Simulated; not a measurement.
Total energies of trans-PtI2(PMe2H)2 (C₄H₁₄I₂P₂Pt) from the program at PBE-D4/def2-TZVP, gas phase (1 Eh = 27.2114 eV = 2625.5 kJ/mol). The reference geometry is relaxed at r2SCAN-D4/def2-SVP.

```xyz
23

Pt   -0.032    0.004    0.012
I    -0.051    2.377   -1.187
P    -0.862   -0.953   -1.924
C    -2.497   -0.344   -2.469
C     0.221   -0.817   -3.390
H    -1.074   -2.353   -1.827
H    -3.228   -0.509   -1.663
H    -2.829   -0.865   -3.380
H    -2.421    0.737   -2.656
H     0.384    0.250   -3.603
H     1.192   -1.280   -3.162
H    -0.231   -1.314   -4.262
I     0.015   -2.375    1.200
P     0.813    0.959    1.941
C    -0.185    0.738    3.457
C     2.501    0.419    2.388
H     0.950    2.370    1.869
H    -1.191    1.149    3.288
H     0.283    1.247    4.314
H    -0.278   -0.339    3.659
H     2.486   -0.671    2.544
H     3.181    0.643    1.553
H     2.853    0.927    3.299
```

```json
{"state": "charge 0 singlet", "geometry": "reference", "energy (Eh)": "-1558.13039"}
{"state": "charge 1 doublet", "geometry": "reference", "energy (Eh)": "-1557.86561"}
{"state": "charge 1 doublet", "geometry": "relaxed at r2SCAN-D4/def2-SVP", "energy (Eh)": "-1557.86883"}
{"state": "charge 0 triplet", "geometry": "relaxed at r2SCAN-D4/def2-SVP", "energy (Eh)": "-1558.06719"}
{"state": "free Pt atom (triplet)", "geometry": "–", "energy (Eh)": "-119.30159"}
{"state": "free I atom (doublet)", "geometry": "–", "energy (Eh)": "-297.66548"}
{"state": "free P atom (quartet)", "geometry": "–", "energy (Eh)": "-341.10299"}
{"state": "free C atom (triplet)", "geometry": "–", "energy (Eh)": "-37.79597"}
{"state": "free H atom (doublet)", "geometry": "–", "energy (Eh)": "-0.49962"}
```

In the def2 sets I, Pt take a core potential; there is no spin–orbit coupling.

Question: Work out the vertical ionisation energy to the doublet.

Answer: E(charge 1 doublet) − E(charge 0 singlet) = -1557.86561 − (-1558.13039) = 0.26478 Eh = 7.21 eV. For comparison, −ε of the highest occupied level is 4.91 eV at this level, 2.30 eV less.

Question: How much does the charge 1 doublet relax, and what is the adiabatic ionisation energy?

Answer: Relaxation: -1557.86561 − (-1557.86883) = 0.00322 Eh = 0.09 eV. Adiabatic ionisation energy: 0.26156 Eh = 7.12 eV, without zero-point energy. 

Question: Which of the charge 0 states is lowest, and how far above it are the others?

Answer: The singlet. triplet: -1558.06719 − (-1558.13039) = 0.06320 Eh = 165.9 kJ/mol.

Question: What is the binding energy per atom against free atoms?

Answer: Atoms: 1 × (-119.30159) + 2 × (-297.66548) + 2 × (-341.10299) + 4 × (-37.79597) + 14 × (-0.49962) = -1555.01709 Eh. Binding: -1555.01709 − (-1558.13039) = 3.11330 Eh = 84.72 eV, or 3.68 eV for each of 23 atoms (no zero-point energy, no counterpoise term).

Cost: 4 timed runs behind this (PBE-D4/def2-TZVP single point; inputs of 23 atoms) took 9 to 15 s of wall time each, on 6 threads of Intel Xeon at 2.7 GHz. Launch command: `dft run in.yaml --threads 6 --pin off --events-out ev --progress --plain --max-ram 7833MiB`. The hosts were shared, so the times are rough. The program was a development build.
